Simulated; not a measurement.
Rn30+, 56 electrons, occupied as [Kr] 4d10 4f10 (the NIST ground configuration).

Method: non-relativistic Kohn-Sham, PBE, spin-polarised, spherical densities, point nucleus; open shells are filled with parallel spins first (spin-orbit coupling, left out, can overturn this in heavy ions); relativity is left out, which matters for an element this heavy; computed with a radial shooting solver on a logarithmic mesh with Libxc functionals.

Energy parts (eV):
total: -583496.43
kinetic: 583403.16
electron-nucleus: -1332195.49
Hartree: 174938.92
exchange-correlation: -9643.02

Orbitals (lengths in bohr, moments of r in powers of bohr; r(max) is where P^2 peaks; r(90%) holds 90 % of the orbital's charge):
| orbital | occ. | eigenvalue (eV) | r(max) | <r> | r(90%) |
|---|---|---|---|---|---|
| 1s down | 1 | -88215.01 | 0.01168 | 0.01759 | 0.0313 |
| 1s up | 1 | -88214.99 | 0.01168 | 0.01759 | 0.0313 |
| 2s up | 1 | -15826.22 | 0.06331 | 0.07382 | 0.113 |
| 2s down | 1 | -15825.87 | 0.06331 | 0.07382 | 0.113 |
| 2p up | 3 | -15305.21 | 0.04904 | 0.06230 | 0.100 |
| 2p down | 3 | -15305.01 | 0.04904 | 0.06230 | 0.100 |
| 3s up | 1 | -4562.064 | 0.1718 | 0.1845 | 0.268 |
| 3s down | 1 | -4555.913 | 0.1717 | 0.1844 | 0.268 |
| 3p up | 3 | -4312.086 | 0.1612 | 0.1752 | 0.260 |
| 3p down | 3 | -4306.541 | 0.1611 | 0.1751 | 0.260 |
| 3d up | 5 | -3846.032 | 0.1260 | 0.1523 | 0.235 |
| 3d down | 5 | -3842.116 | 0.1260 | 0.1522 | 0.234 |
| 4s up | 1 | -1722.211 | 0.3729 | 0.3884 | 0.551 |
| 4s down | 1 | -1715.970 | 0.3731 | 0.3889 | 0.552 |
| 4p up | 3 | -1609.236 | 0.3696 | 0.3875 | 0.555 |
| 4p down | 3 | -1602.962 | 0.3698 | 0.3880 | 0.556 |
| 4d up | 5 | -1400.849 | 0.3565 | 0.3822 | 0.560 |
| 4d down | 5 | -1394.352 | 0.3568 | 0.3829 | 0.561 |
| 4f up | 7 | -1119.667 | 0.3019 | 0.3632 | 0.553 |
| 4f down | 3 | -1112.205 | 0.3025 | 0.3643 | 0.555 |

The highest occupied level is 4f down at -1112.2 eV. Summed over all electrons, <r^2> = 5.156 bohr^2, which gives a Langevin (diamagnetic) susceptibility term of -4.08 x 10^-6 cm^3/mol. Spin moment in Bohr magnetons: 4. The density falls to 0.001 e/bohr^3 at r = 1.17 bohr. The spin density at the nucleus is -4.789 e/bohr^3 (1s 0.016, 2s -1.601, 3s -9.002, 4s 5.797). The electron density at the nucleus is 4.576e+05 e/bohr^3.

Timing: the run behind this took 0.18 s (wall time) on one thread (processor not recorded).
